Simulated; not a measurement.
Values are calculated unless marked as measured or tabulated.
Initial-state core-level shifts of neutral seaborgium when its valence configuration changes from [Rn] 5f14 6d4 7s2. Code: a radial shooting solver on a logarithmic mesh with Libxc functionals. Model: Dirac Kohn-Sham, PBE, spin-unpolarised, spherical densities, finite nucleus; open shells are shared between the two j in proportion to 2j + 1; Fermi nuclear charge, rms radius 5.97 fm (estimated from 0.836 A^(1/3) + 0.57 fm). Shifts are changes of the shell-averaged eigenvalues in eV (positive: less bound); the change of the density at the nucleus, which sets a Mossbauer isomer shift, is in e/bohr^3, on a base of 2.053e+07.

| valence | 3s | 3p | 4f | 5d | density at nucleus |
|---|---|---|---|---|---|
| 5f13 6d5 7s2 | -7.629 | -7.626 | -7.527 | -6.475 | +553 |
| 5f14 6d3.5 7s2 7p0.5 | -1.579 | -1.579 | -1.577 | -1.585 | +99 |
| 5f14 6d6 | +1.895 | +1.895 | +1.889 | +1.932 | -1418 |
| 5f13 6d4 7s2 7p1 | -11.042 | -11.038 | -10.933 | -9.887 | +775 |
| 5f13 6d7 | -5.327 | -5.324 | -5.236 | -4.151 | -970 |
| 5f13 6d3.5 7s2 7p1.5 | -12.766 | -12.762 | -12.652 | -11.607 | +893 |
| 5f14 6d3.5 7s1 7p1.5 | -3.379 | -3.379 | -3.380 | -3.381 | -564 |
| 5f13 6d4.5 7s2 7p0.5 | -9.333 | -9.329 | -9.228 | -8.180 | +662 |
| 5f14 6d5 7p1 | -0.682 | -0.683 | -0.690 | -0.663 | -1387 |

Run times: 10 timed runs behind this took 0.27 to 0.31 s of wall time each (median 0.3 s), on one thread (processor not recorded).
